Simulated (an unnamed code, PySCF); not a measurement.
Constitutional and geometric isomers with formula CH5BN2. Isolated molecules, 0 K electronic values unless said otherwise. One relaxed conformer stands for each flexible species; it need not be the lowest. Strings in code marks are SMILES.

Quantity: electronic energy of isomers of CH5BN2 relative to `C=NBN` (C–N–B–N torsion -91°, N–B–N–H torsion -173°), in kJ/mol. The restricted reference of `[H]/N=C\BN` is unstable towards unrestricted orbitals.

Level 1: frozen-core CCSD(T)/cc-pVTZ // B3LYP-D3(BJ)/def2-TZVP (unnamed code)
Level 2: PBE-D3(BJ)/def2-TZVP // B3LYP-D3(BJ)/def2-TZVP (PySCF)
Level 3: M06-2X/6-31G* // B3LYP-D3(BJ)/def2-TZVP (PySCF)
Level 4: HF/cc-pVTZ // B3LYP-D3(BJ)/def2-TZVP (unnamed code)

```json
[
 {"species": "`[H]/N=C\\BN` (N–C–B–N torsion -180°, C–B–N–H torsion 0°)", "level 1": "48.5", "level 2": "54.9", "level 3": "64.3", "level 4": "57.5"},
 {"species": "`B=NCN` (B–N–C–N torsion -12°, N–C–N–H torsion -177°)", "level 1": "125.9", "level 2": "128.1", "level 3": "124.0", "level 4": "142.8"},
 {"species": "`N=BCN` (N–B–C–N torsion 0°, B–C–N–H torsion -58°)", "level 1": "87.8", "level 2": "88.7", "level 3": "103.5", "level 4": "107.8"},
 {"species": "`B=C(N)N` (N–C–N–H torsion -64°, N–C–N–H torsion -64°)", "level 1": "354.0", "level 2": "333.9", "level 3": "367.1", "level 4": "370.2"},
 {"species": "`[H]/N=C/NB` (H–B–N–C torsion 0°, B–N–C–N torsion 0°)", "level 1": "78.0", "level 2": "79.8", "level 3": "74.2", "level 4": "76.6"}
]
```
